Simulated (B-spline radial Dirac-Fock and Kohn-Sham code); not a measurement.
**X-ray scattering factor of Al²⁺**

System: the Al²⁺ ion in the configuration 1s2 2s2 2p6 3s1, inside a Watson sphere of charge -2 and radius 1.8 Å (a model of the Madelung potential; inside it an electron's potential energy is raised by 16.0 eV).

Input of the calculation (task.json; shells as n, l, electrons):

```json
{"items": [{
  "Z": 13,
  "q": 2,
  "cfg": [[1, 0, 2], [2, 0, 2], [2, 1, 6], [3, 0, 1]],
  "A": 27,
  "rrms": 3.061,
  "watson": [-2, 1.8],
  "do": ["scatter"],
  "s": [0.0, 0.05, 0.06, 0.08, 0.1, 0.13, 0.16, 0.21, 0.26, 0.34, 0.43, 0.54, 0.69, 0.88, 1.12, 1.43, 1.82, 2.31, 2.94, 3.75, 4.77, 6.06, 7.72],
  "pz": [0, 0.1, 0.15, 0.22, 0.32, 0.46, 0.68, 1.0, 1.5, 2.2, 3.2, 4.6, 6.8, 10.0, 15.0, 21.0, 32.0, 46.0, 68.0, 100.0, 150.0],
  "hv_scatter": [1000, 2000, 5000, 8047.8, 30000, 50000, 200000, 1000000]
}]}
```

Command: `python xray_run.py task.json out`

Method: Dirac-Fock orbitals of the configuration average with a finite nucleus. Computed with an atomic code on a B-spline grid. f₀ is the Fourier transform of the spherical electron density, S the Waller-Hartree incoherent function, and s = sin θ/λ.

```
s (Å⁻¹)      f₀       S
      0  11.000   0.000
   0.05  10.826   0.281
   0.06  10.753   0.391
   0.08  10.577   0.639
    0.1  10.370   0.904
   0.13  10.021   1.296
   0.16   9.648   1.662
   0.21   9.021   2.229
   0.26   8.411   2.796
   0.34   7.470   3.743
   0.43   6.445   4.791
   0.54   5.274   5.934
   0.69   3.947   7.168
   0.88   2.796   8.217
   1.12   2.001   8.973
   1.43   1.543   9.502
   1.82   1.282   9.924
   2.31   1.059  10.307
   2.94   0.805  10.628
   3.75   0.542  10.840
   4.77   0.325  10.945
   6.06   0.174  10.984
   7.72   0.085  10.996
```

f₀ starts at the number of electrons, 11, and has fallen to half at s ≈ 0.52 Å⁻¹. The sum of ⟨r²⟩ over the electrons is 9.829 bohr².
